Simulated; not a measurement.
The numbers below are computed, except where a source is named.
Rf, 104 electrons, occupied as [Rn] 5f14 6d(up 2, down 0) 7s2. Code: a radial shooting solver on a logarithmic mesh with Libxc functionals. Model: scalar-relativistic Kohn-Sham, r2SCAN, spin-polarised, spherical densities, finite nucleus; meta-GGA in the generalised Kohn-Sham scheme; Fermi nuclear charge, rms radius 5.95 fm (estimated from 0.836 A^(1/3) + 0.57 fm).

Unscreened Slater integrals over Kohn-Sham orbitals (eV). They are taken over the spin-up orbitals.

integral,value
"F0(6d,6d)",9.0730
"F2(6d,6d)",4.5041
"F4(6d,6d)",2.8977
"F0(6d,7s)",8.1189
"G2(6d,7s)",3.3736
"F0(6d,5f)",11.943
"F2(6d,5f)",3.0588
"F4(6d,5f)",1.4706
"G1(6d,5f)",1.3621
"G3(6d,5f)",1.0557
"G5(6d,5f)",0.80425
"F0(6d,6p)",11.306
"F2(6d,6p)",4.7926
"G1(6d,6p)",4.9797
"G3(6d,6p)",3.0717
"F0(7s,7s)",7.5772
"F0(7s,5f)",9.7223
"G3(7s,5f)",0.42514
"F0(7s,6p)",9.3569
"G1(7s,6p)",0.97395
"F0(5f,5f)",26.287
"F2(5f,5f)",13.071
"F4(5f,5f)",8.5693
"F6(5f,5f)",6.3092
"F0(5f,6p)",19.401
"F2(5f,6p)",8.0609
"G2(5f,6p)",4.7283
"G4(5f,6p)",3.5555
"F0(6p,6p)",16.719
"F2(6p,6p)",9.1045

Derived for the open shells (J is the average intra-shell exchange parameter used in DFT+U). 6d: Racah B = F2/49 - 5 F4/441 = 0.05907 eV, C = 35 F4/441 = 0.2300 eV, C/B = 3.89, F4/F2 = 0.643, J = (F2 + F4)/14 = 0.5287 eV.

Timing: the calculation behind this took 0.33 s of wall time on one thread (processor not recorded).
